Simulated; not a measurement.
Reactions of H$_{6}$InNOSSi, SMILES `[NH2][In]([SH])[O][SiH3]`.

Calculated with an electronic-structure code (gas phase, PBE0-D4/def2-TZVP geometries, no zero-point term in ΔE). CCSD(T)/CBS adds triple-zeta CCSD(T) − MP2 to the extrapolated MP2 energy (def2 sets, frozen cores). This one scheme is used for every species. DFT in def2-TZVPP. Elements past krypton have def2 core potentials. For Br, Ge, In outer-core shells are correlated without core-valence functions, which leaves a few kJ/mol of doubt a bond. Scalar relativity is left out up to krypton. One conformer a species, not always the lowest.

```
                                                                                          reaction  ωB97M-V (kcal/mol)  PBE0-D4 (kcal/mol)
   `[NH2][In]([SH])[O][SiH3]` + `C[SiH](F)[SiH3]` → `F[SiH]([SiH3])[SiH3]` + `C[O][In]([NH2])[SH]`                52.9                47.7
          `[NH2][In]([SH])[O][SiH3]` + `OB(O)[SiH3]` → `OB([SiH3])O[SiH3]` + `[NH2][In]([OH])[SH]`                 1.5                 1.4
        `[NH2][In]([SH])[O][SiH3]` + `Cl[CH2][GeH3]` → `[NH2][In]([Cl])[O][SiH3]` + `S[CH2][GeH3]`                -9.9                -9.5
           `[NH2][In]([SH])[O][SiH3]` + `O=C[SiH2]Br` → `[NH2][In]([SH])[Br]` + `O=C[SiH2]O[SiH3]`               -27.4               -26.7
            `[NH2][In]([SH])[O][SiH3]` + `N[SiH](O)S` → `N[SiH](O)S[SiH3]` + `[NH2][In]([OH])[SH]`                10.1                 7.7
`[NH2][In]([SH])[O][SiH3]` + `[BH2][GeH2][CH3]` → `[BH2][GeH2][CH2][SiH3]` + `[NH2][In]([OH])[SH]`                24.3                22.6
         `[NH2][In]([SH])[O][SiH3]` + `[F][AlH][SH]` → `[F][AlH][S][SiH3]` + `[NH2][In]([OH])[SH]`                11.0                 8.5
            `[NH2][In]([SH])[O][SiH3]` + `BN[SiH2]F` → `BN([SiH3])[SiH2]F` + `[NH2][In]([OH])[SH]`                16.2                15.4
                      `[NH2][In]([SH])[O][SiH3]` + `C=CCO` → `[NH2][In]([OH])[SH]` + `C=CCO[SiH3]`                 5.5                 5.6
                `[NH2][In]([SH])[O][SiH3]` + `B[SiH2]C` → `B[SiH2]C[SiH3]` + `[NH2][In]([OH])[SH]`                24.4                22.6
```

Give the CCSD(T)/CBS values in the same order. (Estimate.)

The program gave: 52.7, 1.9, -9.7, -25.8, 10.5, 24.6, 11.3, 16.3, 6.0, 25.0 kcal/mol.

Largest T1 diagnostic: 0.015, for `[NH2][In]([OH])[SH]`.

Wall times of runs on species here (5 to 13 atoms): PBE0-D4/def2-TZVPP single point (25 runs), 1.1 to 15 s each on 2 to 4 threads; wB97M-V/def2-TZVPP single point (25 runs), 3.6 to 43 s each on 2 to 4 threads; PBE0-D4/def2-TZVP relaxation (25 runs), 12 s to 4 min each on 2 to 4 threads, plus one NVIDIA H100 GPU for one of the runs; PBE0-D4/def2-TZVP vibrational analysis (19 runs), 23 s to 6.7 min each on 2 to 4 threads. They ran on various AMD EPYC, Arm Neoverse and Intel Xeon processors (where recorded). Some hosts and some GPUs were shared with other jobs. The program was a development build.
